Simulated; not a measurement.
Consider the formal exchange of groups at the Sn–B bond: `[BH2][SnH]([Cl])[O]C` + `CF` → `C[O][SnH]([F])[Cl]` + `BC`.

Calculated with an electronic-structure code (gas phase, PBE0-D4/def2-TZVP geometries, no zero-point term in ΔE). CCSD(T)/CBS is the MP2 limit (def2-TZVPP, def2-QZVPP) plus CCSD(T) − MP2 in def2-TZVPP, frozen cores. This one scheme is used for every species. DFT in def2-TZVPP. B3LYP here is the variant with VWN-RPA as its local correlation; programs differ in this. Elements past krypton have def2 core potentials. For Sn outer-core shells are correlated without core-valence functions, which leaves a few kJ/mol of doubt a bond. Each species was taken in one conformer, which may not be the lowest.

```csv
level,ΔE (kJ/mol)
PBE-D4,-159.7
PBE0-D4,-157.9
B3LYP-D4,-159.9
ωB97X-V,-162.8
ωB97M-V,-165.4
r2SCAN,-170.2
CCSD/def2-TZVPP,-155.6
MP2/CBS(def2),-173.3
```

Question: What does CCSD(T)/CBS give? (An estimate is asked.)

Answer: The calculation gave: -165.0 kJ/mol. The listed levels differ from it by 5.3, 7.1, 5.1, 2.2, -0.4, -5.2, 9.4, -8.3 kJ/mol.

Largest T1 diagnostic among the species: 0.014.

CCSD(T)/CBS has its own doubt, a few kJ/mol and more with outer-core shells, so smaller differences from it don't rank the levels.

Wall times of runs on species here (5 to 11 atoms): PBE-D4/def2-TZVPP single point (4 runs), 0.7 to 5.5 s each; CCSD(T)/def2-TZVPP single point (4 runs), 1.5 s to 11 min each. They ran on 2 to 4 threads of Arm Neoverse N1 (where recorded). Some hosts were shared, so the times are rough. The program was a development build.
